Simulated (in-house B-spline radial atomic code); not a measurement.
# Md⁷⁹⁺: [Ar] 3d4

Computed with an all-electron radial atomic-structure program (B-spline basis): Dirac-Kohn-Sham PBE, spherical fractional occupations, Fermi nucleus of rms radius 5.89206 fm.

Screening seen three ways: the hydrogenic charge with the same mean radius, Z_r = [3n² - l(l+1)]/(2<r>), the one with the same energy, Z_e = n√(-2ε), and Slater's rules. Values are occupation-weighted means over j. An effective charge above Z reflects the relativistic contraction of the inner shells.

```tsv
shell	electrons	ε (eV)	<r> (bohr)	Z_r	Z_e	Slater
1s	2	-152510	0.01181	126.99	105.87	100.70
2s	2	-34811	0.04841	123.95	101.16	96.85
2p	6	-29844	0.04612	108.41	93.67	96.85
3s	2	-13268	0.1224	110.27	93.69	89.75
3p	6	-11852	0.1256	99.49	88.54	89.75
3d	4	-10656	0.115	91.30	83.96	81.95
```

The least bound orbital is 3d5/2 at -10530 eV, while the most diffuse is 3p3/2 (<r> = 0.1316 bohr against 0.1171 bohr): energy order and size order differ.

Spin-orbit splittings of the orbital energies (j = l + 1/2 above j = l - 1/2 when positive): 2p 6226 eV, 3p 1620 eV, 3d 324.7 eV.

For the 1s electron the small component carries 15.9 % of the norm, the zero-frequency Breit interaction raises the level by 703.8 eV, self-energy by 519 eV, and vacuum polarisation lowers it by 150.2 eV.

The density falls to 0.001 bohr⁻³ at 0.4368 bohr; Σ<r²> = 0.22881 bohr² gives, by the non-relativistic formula and without the paramagnetism of open shells, a Langevin diamagnetic susceptibility of -0.1812×10⁻⁶ cm³/mol.

Timing: the run behind this took 0.43 s on one thread (processor not recorded).
